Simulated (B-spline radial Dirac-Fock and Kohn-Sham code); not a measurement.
Electron momentum distribution of Po⁷⁴⁺: Compton profiles

System: the Po⁷⁴⁺ ion in the configuration [He] 2s2 2p6.

Input file task.json (cfg lists n, l and occupation; rrms is the nuclear radius in fm):

```json
{"items": [{
  "Z": 84,
  "q": 74,
  "cfg": [[1, 0, 2], [2, 0, 2], [2, 1, 6]],
  "A": 209,
  "rrms": 5.5628,
  "do": ["scatter"],
  "s": [0.0, 0.05, 0.1, 0.15, 0.2, 0.25, 0.3, 0.35, 0.4, 0.45, 0.5, 0.6, 0.7, 0.8, 0.9, 1.0, 1.1, 1.2, 1.4, 1.6, 1.8, 2.0, 2.5, 3.0, 3.5, 4.0, 5.0, 6.0],
  "pz": [0, 0.1, 0.2, 0.3, 0.4, 0.5, 0.6, 0.8, 1.0, 1.2, 1.4, 1.6, 1.8, 2.0, 2.5, 3.0, 4.0, 5.0, 7.0, 10.0, 15.0, 20.0, 30.0, 40.0, 60.0, 100.0],
  "hv_scatter": [1000, 2000, 8047.8, 20000, 30000, 50000, 200000, 1000000]
}]}
```

Command: `python xray_run.py task.json out`

Calculated with a radial B-spline solver, using the impulse approximation on Dirac-Fock densities. pz is in atomic units of momentum; subshell profiles are per electron, for a selection of subshells; open shells are spread over both j values by their weights.

```csv
pz,J total,J 2s1/2,J 2p1/2,J 2p3/2
0,0.1713,0.0297,0.0145,0.0165
1.4,0.1709,0.0295,0.0145,0.0165
1.6,0.1707,0.0294,0.0145,0.0165
1.8,0.1706,0.0294,0.0145,0.0165
2,0.1704,0.0293,0.0145,0.0165
2.5,0.1699,0.0290,0.0145,0.0165
3,0.1693,0.0287,0.0145,0.0165
4,0.1678,0.0280,0.0144,0.0165
5,0.1658,0.0271,0.0144,0.0165
7,0.1607,0.0249,0.0144,0.0164
10,0.1502,0.0207,0.0142,0.0160
15,0.1276,0.0134,0.0133,0.0146
20,0.1026,0.00755,0.0117,0.0123
30,0.05998,0.00190,0.00761,0.00706
40,0.03416,0.000812,0.00426,0.00341
60,0.01298,0.000711,0.00118,0.000710
100,0.003148,0.000272,0.000129,4.69e-05
```

J(0) = 0.1713. The 2p3/2 subshell gives the largest part, 39 %.

Mean momentum ⟨p⟩ by subshell (a.u.): 1s1/2 94.4, 2s1/2 34.3, 2p1/2 44.6, 2p3/2 37.9.
